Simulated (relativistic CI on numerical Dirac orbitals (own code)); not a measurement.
**Line list: Electric-dipole lines, Bh XXXIII**

These numbers are calculated, not measured: Dirac-Coulomb-Breit CI, orbitals from a KLI potential per configuration, model QED (radiative potential, 1s self-energy scaled to tabulated hydrogen-like ionisation energies), unscaled Slater integrals (own radial code, finite nucleus).

Configuration list (outside the closed core [Kr] 4d10 4f14): 5s²5p⁶5d⁷, 5s²5p⁶5d⁶5f, 5s²5p⁵5d⁸, 5s²5p⁴5d⁹, 5s²5p⁶5d⁶6s, 5s²5p⁶5d⁶5g, 5s5p⁶5d⁸, 5s²5p⁶5d⁵5f6s, 5s²5p⁶5d⁶6p, 5s²5p⁶5d⁵6s², 5p⁶5d⁹, 5s²5p⁶5d⁶6d, 5s²5p⁶5d⁵6p², 5s5p⁵5d⁹, 5s²5p⁶5d⁶7s, 5s5p⁶5d⁷6s. Levels of other configurations are missing.

```tsv
λ vac (nm)	Lower	Upper	A (s⁻¹)	E lower (cm⁻¹)	E upper (cm⁻¹)
6.1488	5s²5p⁶5d⁷ ⁴F9/2 [5]	5s²5p⁶5d⁶5f ⁴G°9/2 [179]	1.86e+11	237207	1863533
6.1697	5s²5p⁶5d⁷ ⁴P5/2 [7]	5s²5p⁶5d⁶5f ⁴D°7/2 [183]	3.31e+11	245373	1866197
6.1864	5s²5p⁶5d⁷ ⁴F7/2 [4]	5s²5p⁶5d⁶5f ²F°7/2 [166]	1.68e+11	218582	1835040
6.2088	5s²5p⁶5d⁷ ⁴F7/2 [4]	5s²5p⁶5d⁶5f ²H°9/2 [163]	1.23e+11	218582	1829197
6.2336	5s²5p⁶5d⁷ ²H11/2 [9]	5s²5p⁶5d⁶5f ²I°11/2 [180]	3.34e+11	259828	1864039
6.2356	5s²5p⁶5d⁷ ²H11/2 [9]	5s²5p⁶5d⁶5f ⁴G°9/2 [179]	2.41e+11	259828	1863533
6.2477	5s²5p⁶5d⁷ ⁴P5/2 [7]	5s²5p⁶5d⁶5f ⁴P°5/2 [171]	2.56e+11	245373	1845962
6.2570	5s²5p⁶5d⁷ ⁴F7/2 [4]	5s²5p⁶5d⁶5f ⁴H°9/2 [156]	1.45e+11	218582	1816792
6.2585	5s²5p⁶5d⁷ ⁴F9/2 [5]	5s²5p⁶5d⁶5f ²F°7/2 [166]	2.29e+11	237207	1835040
6.2618	5s²5p⁶5d⁷ ⁴P3/2 [6]	5s²5p⁶5d⁶5f ⁴G°5/2 [168]	2.21e+11	239825	1836810
6.2817	5s²5p⁶5d⁷ ⁴F9/2 [5]	5s²5p⁶5d⁶5f ⁴G°11/2 [162]	2.10e+11	237207	1829143
6.2995	5s²5p⁶5d⁷ ²H11/2 [9]	5s²5p⁶5d⁶5f ²K°13/2 [172]	3.02e+11	259828	1847263
6.3000	5s²5p⁶5d⁷ ⁴F9/2 [1]	5s²5p⁶5d⁶5f ⁴G°11/2 [48]	3.05e+11	0	1587302
6.3050	5s²5p⁶5d⁷ ²D5/2 [3]	5s²5p⁶5d⁶5f ⁴F°7/2 [54]	2.72e+11	45229	1631283
6.3058	5s²5p⁶5d⁷ ⁴F7/2 [4]	5s²5p⁶5d⁶5f ²D°5/2 [150]	1.95e+11	218582	1804422
6.3157	5s²5p⁶5d⁷ ⁴F7/2 [4]	5s²5p⁶5d⁶5f ²F°7/2 [149]	1.21e+11	218582	1801945
6.3262	5s²5p⁶5d⁷ ²D5/2 [3]	5s²5p⁶5d⁶5f ²F°5/2 [53]	1.98e+11	45229	1625965
6.3477	5s²5p⁶5d⁷ ²P3/2 [2]	5s²5p⁶5d⁶5f ²F°5/2 [50]	1.72e+11	26368	1601747
6.3753	5s²5p⁶5d⁷ ⁴F9/2 [1]	5s²5p⁶5d⁶5f ⁴F°9/2 [46]	2.63e+11	0	1568544
6.4777	5s²5p⁶5d⁷ ⁴F9/2 [1]	5s²5p⁶5d⁶5f ⁴F°7/2 [42]	2.04e+11	0	1543763
```

Terms are leading LS components. Brackets give the number of a level in order of energy, since labels repeat. The list gives strong lines, with weight on those to low levels, without lines whose two gauges differ by over a factor of 2.5, among the lowest 200 of 2889 levels, so that lines to higher ones, which can be the strongest, are missing. Levels whose partners in the same complex of configurations lie outside the list can be far off, and so can their lines. Rates are taken at the computed energies, electric ones in the length gauge.

At this charge energies of transitions that change n are usually good to better than 1 %, and those within a shell (Δn = 0) to a few per cent. Terms inside the open d or f shell come out 10 to 20 % too wide with unscaled integrals.

LS names give the leading component of a level, which can be under half, so a name can repeat, a term be missing and a line seem to break the LS rules.

Timing: the calculation behind this needed 3.4 s of wall time on one thread (processor not recorded).
